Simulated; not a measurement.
Species: C$_{3}$H$_{6}$O, charge 0, singlet. C3H6O (SMILES C(C)C=O).
B3LYP-D3(BJ)/def2-TZVP minimum from the program:
```
C
H 1 1.0974
H 1 1.0974 2 104.64
C 1 1.5046 2 106.76 3 -112.95
O 4 1.2036 1 124.95 2 -124.25
H 4 1.1116 5 120.34 1 -180.00
C 1 1.5207 2 111.77 3 121.15
H 7 1.0900 1 110.90 2 -178.90
H 7 1.0900 8 107.31 1 121.26
H 7 1.0903 8 108.46 9 116.98
```
Charge 0, spin multiplicity 1.

Total energies in hartree. Radicals and triplets start from unrestricted determinants; spin-orbit coupling is neglected. Cores are frozen in correlated methods. No relativity. Where a partner has so few electrons that a lower coupled-cluster level is exact, that level stands in.

```csv
species,HF/cc-pVTZ,CCSD(T)/cc-pVTZ,HF/cc-pVQZ,CCSD(T)/cc-pVQZ,CCSD(T)/cc-pVDZ,CCSDT(Q)/cc-pVDZ
1: C3H6O (SMILES CCC=O),-192.02369,-192.82682,-192.03727,-192.88522,-192.62813,-192.63054
2: C (triplet),-37.69157,-37.78076,-37.69331,-37.78654,-37.76038,-37.76071
3: O (triplet),-74.81176,-74.97396,-74.81729,-74.99357,-74.90995,-74.91013
4: H (doublet),-0.49981,-0.49981,-0.49995,-0.49995,-0.49928,-0.49928
```

Question: Work out the enthalpy of formation at 298 K (by atomisation, with harmonic B3LYP-D3(BJ) thermal terms and the atoms' measured values of the G2/97 table; no spin-orbit terms) in kcal/mol: take Hartree-Fock from cc-pVQZ, extrapolate the CCSD(T) correlation energy as X^-3 (X = 3, 4), and add CCSDT(Q) - CCSD(T) in cc-pVDZ. The further terms named in the bracket sum to +1.47781 hartree. 1 hartree = 627.51 kcal/mol.

Answer: 
Species 1: correlation (64·(-0.84795) - 27·(-0.80313))/37 = -0.88066; step -0.00241; E1 = -192.03727 + (-0.88066) + (-0.00241) = -192.92034
Species 2: correlation (64·(-0.09323) - 27·(-0.08919))/37 = -0.09618; step -0.00033; E2 = -37.69331 + (-0.09618) + (-0.00033) = -37.78982
Species 3: correlation (64·(-0.17628) - 27·(-0.16220))/37 = -0.18655; step -0.00018; E3 = -74.81729 + (-0.18655) + (-0.00018) = -75.00402
Species 4: correlation (64·(0.00000) - 27·(0.00000))/37 = 0.00000; step +0.00000; E4 = -0.49995 + (0.00000) + (+0.00000) = -0.49995
+1·E1 -3·E2 -1·E3 -6·E4 +1.47781 = -0.06935 hartree = -43.5 kcal/mol. Measured: -44.4 kcal/mol, -185.6 kJ/mol (CRC Handbook, as tabulated in the package chemicals); atomic spin-orbit terms, which the calculations lack, would raise the computed values. The composite differs from it by +0.8 kcal/mol; core, relativistic and spin-orbit terms are not in it.
